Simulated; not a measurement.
Values are calculated unless marked as measured or tabulated.
Correlation energies from several functionals, in hartree. Species: Ce4+ [Xe]; Ge3+ [Ar] 3d10 4s1; Mo [Kr] 4d5 5s1. Code: a radial shooting solver on a logarithmic mesh with Libxc functionals. Model: non-relativistic Kohn-Sham, LDA (Slater exchange, Perdew-Wang correlation), spin-polarised, spherical densities, point nucleus. Every spin shell is full or empty, so the densities are truly spherical. Functionals are evaluated on that one density, not self-consistently.

functional     Ce4+     Ge3+       Mo
PW92        -5.4020  -2.7111  -3.8147
VWN5        -5.4250  -2.7242  -3.8323
Wigner      -2.9147  -1.5366  -2.0736
Chachiyo    -5.3358  -2.6718  -3.7587
PBE         -3.0230  -1.4252  -2.0798
LYP         -2.8312  -1.4365  -2.0000
PW91        -3.2700  -1.5514  -2.2538
TPSS        -3.0247  -1.4268  -2.0763
r2SCAN      -3.0363  -1.4404  -2.1045
Tao-Mo      -2.9277  -1.3616  -1.9967

Timing: 3 timed runs behind this needed 0.16 to 0.19 s of wall time each, on one thread (processor not recorded).
